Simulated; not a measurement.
Species: neutral tellurium. Configuration: [Kr] 4d10 5s2 5p(up 3, down 1). Method: scalar-relativistic Kohn-Sham, r2SCAN, spin-polarised, spherical densities, finite nucleus; meta-GGA in the generalised Kohn-Sham scheme; Fermi nuclear charge, rms radius 4.7423 fm; computed with a radial shooting solver on a logarithmic mesh with Libxc functionals.

Radial electron density D(r) = 4 pi r^2 rho(r):

```
   r/bohr * D(r) (the largest magnitude, 84.6, reaches the edge; | marks zero)
 0.001736 |  *
 0.002315 |    *
 0.003088 |       *
 0.004118 |           *
 0.005537 |                *
 0.007384 |                        *
 0.009849 |                               *
  0.01324 |                                       *
  0.01766 |                                           *
  0.02356 |                                          *
  0.03142 |                                      *
  0.04224 |                                      *
  0.05634 |                                            *
  0.07514 |                                                      *
    0.101 |                                                     *
   0.1347 |                                          *
   0.1797 |                                       *
   0.2397 |                                              *
   0.3223 |                                     *
   0.4298 |                  *
   0.5733 |              *
   0.7708 |                *
    1.028 |          *
    1.371 |    *
    1.829 |  *
    2.459 | *
    3.279 |*
    4.374 *
     5.88 *
    7.843 *
```

D(r) has 4 maxima, at r = 0.0194, 0.0861, 0.249, 0.723 bohr, and minima at 0.0381, 0.163, 0.529 bohr, inside which lie 1.99, 11.15, 28.97 electrons.

The calculation behind this needed 0.27 s on one thread (processor not recorded).
